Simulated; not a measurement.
A set of 12 reactions (group exchange), with CCSD(T)/CBS values in kJ/mol:

```json
{"reaction": "`C[B](Cl)[GeH3]` + `[SiH3][GeH2][SiH2][GeH2][GeH3]` → `[GeH3][SiH2][GeH2][SiH2][GeH2][GeH3]` + `CBCl`", "ΔE": "-34.3"}
{"reaction": "`C[SiH](N)[AlH2]` + `NCCN` → `N[SiH2][AlH2]` + `CC(N)CN`", "ΔE": "25.4"}
{"reaction": "`C[SiH2][SiH2]C=N` + `C#CCOC` → `C#C[SiH2][SiH2]C` + `COCC=N`", "ΔE": "-53.5"}
{"reaction": "`[OH][Ga]([OH])[O][SiH3]` + `CC(F)Br` → `CC(F)([SiH3])Br` + `[OH][Ga]([OH])[OH]`", "ΔE": "117.6"}
{"reaction": "`[SeH]C1CO1` + `CC=N` → `CC(=N)[SeH]` + `C1CO1`", "ΔE": "-26.0"}
{"reaction": "`N=C([SiH3])S[SiH3]` + `[CH3][AlH][O][SiH3]` → `[CH3][AlH][O][SiH2][SiH3]` + `N=C([SiH3])S`", "ΔE": "53.9"}
{"reaction": "`CC(C)I` + SiH₄ → `CC([SiH3])I` + CH₄", "ΔE": "-33.4"}
{"reaction": "`N[SiH2]O[Si](N)(F)F` + `OC(F)Cl` → `N[SiH2]O[SiH](N)F` + `OC(F)(F)Cl`", "ΔE": "212.8"}
{"reaction": "`BCC(O)=S` + SiH₄ → `BC[SiH3]` + `OC=S`", "ΔE": "-30.7"}
{"reaction": "`CC[SiH2]PO` + `O[SiH3]` → `O[SiH2]PO` + `CC[SiH3]`", "ΔE": "1.0"}
{"reaction": "`[CH3][GeH2][CH2]Cl` + `CC(F)F` → `CC(F)(F)CCl` + `[CH3][GeH3]`", "ΔE": "6.8"}
{"reaction": "`SB[O][AlH][Cl]` + `CC(C)S` → `SBS` + `CC(C)[O][AlH][Cl]`", "ΔE": "75.0"}
```

Program: an electronic-structure code. Geometries: PBE0-D4/def2-TZVP. ΔE: electronic, gas phase. CCSD(T)/CBS adds triple-zeta CCSD(T) − MP2 to the extrapolated MP2 energy (def2 sets, frozen cores). This one scheme is used for every species. DFT in def2-TZVPP. B3LYP here is the variant with VWN-RPA as its local correlation; programs differ in this. Elements past krypton have def2 core potentials. For Br, Ga, Ge, I, Se outer-core shells are correlated without core-valence functions, which leaves a few kJ/mol of doubt a bond. Scalar relativity is left out up to krypton. Each species was taken in one conformer, which may not be the lowest.

Give the mean, mean absolute and largest difference (level minus CCSD(T)/CBS, kJ/mol) for: PBE-D4, PBE0-D4, B3LYP-D4, ωB97X-V, B2PLYP, PBE, r2SCAN, PBE0, B3LYP, HF/def2-TZVPP, CCSD/def2-TZVPP, CCSD(T)/def2-TZVPP, MP2/CBS(def2), CCSD/CBS(def2). (An estimate is asked.)

Computed: 
| level | mean | mean absolute | largest |
| --- | --- | --- | --- |
| PBE-D4 | -5.0 | 6.6 | -18.9 |
| PBE0-D4 | -3.0 | 4.3 | -13.4 |
| B3LYP-D4 | -0.5 | 2.5 | -5.2 |
| ωB97X-V | -1.6 | 4.1 | -15.5 |
| B2PLYP | 0.7 | 2.2 | 8.3 |
| PBE | -4.3 | 6.8 | -19.6 |
| r2SCAN | -2.8 | 3.6 | -10.0 |
| PBE0 | -2.3 | 4.0 | -14.1 |
| B3LYP | 0.6 | 4.0 | 8.6 |
| HF/def2-TZVPP | 5.9 | 7.0 | 37.2 |
| CCSD/def2-TZVPP | 0.7 | 2.3 | 9.2 |
| CCSD(T)/def2-TZVPP | -0.5 | 2.1 | -6.0 |
| MP2/CBS(def2) | 1.2 | 3.2 | 10.3 |
| CCSD/CBS(def2) | 1.2 | 1.4 | 5.3 |

The largest T1 diagnostic in the set is 0.018, for `OC=S` (customary mark 0.02).

CCSD(T)/CBS is a level of theory with its own doubt, and the functionals carry their triple-zeta basis error, so these figures describe this set and don't rank the functionals.

Wall times of runs on species here (5 to 20 atoms): PBE-D4/def2-TZVPP single point (47 runs), 0.3 to 9.1 s each on 2 to 6 threads, plus one NVIDIA H100 GPU for 4 of the runs; B3LYP-D4/def2-TZVPP single point (47 runs), 0.4 to 18 s each on 2 to 6 threads, plus one NVIDIA H100 GPU for 4 of the runs; PBE0-D4/def2-TZVP relaxation (47 runs), 0.85 s to 2.1 min each on 2 to 6 threads, plus one NVIDIA H100 GPU for 7 of the runs; PBE0-D4/def2-TZVP vibrational analysis (30 runs), 1.7 s to 3.6 min each on 2 to 4 threads, plus one NVIDIA H100 GPU for one of the runs. They ran on various AMD EPYC, Arm Neoverse and Intel Xeon processors (where recorded). Some hosts and some GPUs were shared with other jobs. The program was a development build.
